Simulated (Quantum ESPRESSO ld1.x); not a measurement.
Results of a calculation; reference values are marked as such.
All-electron atom: U18+ in [Xe] 4f14 5d4 6s2 (not the ground configuration). Level of theory: scalar-relativistic Kohn-Sham, LDA (Slater exchange, Perdew-Zunger correlation), spin-unpolarised, spherical densities, point nucleus (ld1.x of Quantum ESPRESSO 7.5).

X-ray form factor f0, the Fourier transform of the density (f0(0) = 74):

| sin(theta)/lambda (1/angstrom) | f0 (electrons) |
|---|---|
| 0.05 | 73.721 |
| 0.1 | 72.901 |
| 0.15 | 71.585 |
| 0.2 | 69.842 |
| 0.25 | 67.760 |
| 0.3 | 65.430 |
| 0.4 | 60.376 |
| 0.5 | 55.263 |
| 0.6 | 50.445 |
| 0.8 | 42.145 |
| 1 | 35.525 |
| 1.25 | 29.061 |
| 1.5 | 24.103 |
| 2 | 17.605 |

Run time: the calculation behind this took 0.76 s of wall time on one thread (processor not recorded).
